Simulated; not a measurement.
The numbers below are computed, except where a source is named.
Fm III, 98 electrons, occupied as [Rn] 5f12. Code: a radial shooting solver on a logarithmic mesh with Libxc functionals. Model: scalar-relativistic Kohn-Sham, PBE, spin-polarised, spherical densities, point nucleus; open shells are filled with parallel spins first (spin-orbit coupling, left out, can overturn this in heavy ions); hard spherical wall at 6 bohr.

Unscreened Slater integrals over Kohn-Sham orbitals (eV). They are taken over the spin-up orbitals. Empty in this configuration: 7s.

\begin{tabular}{lr}
integral & value \\ \hline
F0(5f,5f) & 22.608 \\
F2(5f,5f) & 11.079 \\
F4(5f,5f) & 7.1975 \\
F6(5f,5f) & 5.2733 \\
F0(5f,6p) & 17.530 \\
F2(5f,6p) & 7.5468 \\
G2(5f,6p) & 4.8794 \\
G4(5f,6p) & 3.5860 \\
F0(5f,6s) & 20.652 \\
G3(5f,6s) & 6.3470 \\
F0(5f,7s) & 10.061 \\
G3(5f,7s) & 0.63890 \\
F0(6p,6p) & 15.401 \\
F2(6p,6p) & 8.3958 \\
F0(6p,6s) & 17.031 \\
G1(6p,6s) & 10.261 \\
F0(6p,7s) & 9.6547 \\
G1(6p,7s) & 1.1920 \\
F0(6s,6s) & 19.591 \\
F0(6s,7s) & 9.9429 \\
G0(6s,7s) & 0.43998 \\
F0(7s,7s) & 8.1018 \\
\end{tabular}

Derived for the open shells (J is the average intra-shell exchange parameter used in DFT+U). 5f: F4/F2 = 0.650, F6/F2 = 0.476, J = (286 F2 + 195 F4 + 250 F6)/6435 = 0.9154 eV.

Timing: the calculation behind this took 0.52 s of wall time on one thread (processor not recorded).
